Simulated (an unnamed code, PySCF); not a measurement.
The PySCF input:
```python
from pyscf import gto, scf, cc

mol = gto.M(
    atom='''
C    -1.632800    2.007400   -0.078500
C    -0.539000    1.215800   -0.786800
N     0.275600    0.424800    0.120600
C    -0.464200   -0.533700    0.921900
C    -1.157300   -1.675500    0.164200
C     1.430800   -0.123600   -0.570300
C     2.445200   -0.765500    0.369700
H    -1.213800    2.535100    0.774600
H    -2.054100    2.735500   -0.768300
H    -2.438500    1.363600    0.264600
H    -0.989800    0.601800   -1.588300
H     0.137100    1.927600   -1.270900
H     0.231500   -0.958600    1.647100
H    -1.212200    0.023100    1.488400
H    -0.433300   -2.276400   -0.380700
H    -1.888300   -1.287000   -0.540600
H    -1.672700   -2.319000    0.872600
H     1.144700   -0.849600   -1.353700
H     1.918500    0.716400   -1.075100
H     2.087500   -1.713900    0.762000
H     3.369800   -0.952500   -0.172200
H     2.655500   -0.095800    1.199800
''',
    basis='sto-3g',
    charge=-1,
    spin=1,
    verbose=4,
)

mf = scf.UHF(mol)
mf.kernel()

mycc = cc.CCSD(mf, frozen=7)
mycc.kernel()
et = mycc.ccsd_t()
print('E(CCSD(T)) = %.10f' % (mycc.e_tot + et))
```

Q: Convert this to an input for the unnamed code.

A: This is not unique; one that fits is 
Unnamed-code input:
```yaml
crystal:
  periodic: [false, false, false]
  atoms:
    - {symbol: C, position_ang: [-1.63280000, 2.00740000, -0.07850000]}
    - {symbol: C, position_ang: [-0.53900000, 1.21580000, -0.78680000]}
    - {symbol: N, position_ang: [0.27560000, 0.42480000, 0.12060000]}
    - {symbol: C, position_ang: [-0.46420000, -0.53370000, 0.92190000]}
    - {symbol: C, position_ang: [-1.15730000, -1.67550000, 0.16420000]}
    - {symbol: C, position_ang: [1.43080000, -0.12360000, -0.57030000]}
    - {symbol: C, position_ang: [2.44520000, -0.76550000, 0.36970000]}
    - {symbol: H, position_ang: [-1.21380000, 2.53510000, 0.77460000]}
    - {symbol: H, position_ang: [-2.05410000, 2.73550000, -0.76830000]}
    - {symbol: H, position_ang: [-2.43850000, 1.36360000, 0.26460000]}
    - {symbol: H, position_ang: [-0.98980000, 0.60180000, -1.58830000]}
    - {symbol: H, position_ang: [0.13710000, 1.92760000, -1.27090000]}
    - {symbol: H, position_ang: [0.23150000, -0.95860000, 1.64710000]}
    - {symbol: H, position_ang: [-1.21220000, 0.02310000, 1.48840000]}
    - {symbol: H, position_ang: [-0.43330000, -2.27640000, -0.38070000]}
    - {symbol: H, position_ang: [-1.88830000, -1.28700000, -0.54060000]}
    - {symbol: H, position_ang: [-1.67270000, -2.31900000, 0.87260000]}
    - {symbol: H, position_ang: [1.14470000, -0.84960000, -1.35370000]}
    - {symbol: H, position_ang: [1.91850000, 0.71640000, -1.07510000]}
    - {symbol: H, position_ang: [2.08750000, -1.71390000, 0.76200000]}
    - {symbol: H, position_ang: [3.36980000, -0.95250000, -0.17220000]}
    - {symbol: H, position_ang: [2.65550000, -0.09580000, 1.19980000]}
basis:
  gaussian:
    orbitals: STO-3G
total_charge: -1
magnetization: {spin_polarized: true, initial_magnetization: 1}
correlation: {method: ccsd_t, electrons: outside_noble_gas}
accuracy: high
```

Both were run: PySCF gave -286.884813 Eh and the unnamed code -286.884813 Eh, 0.000 mEh apart.
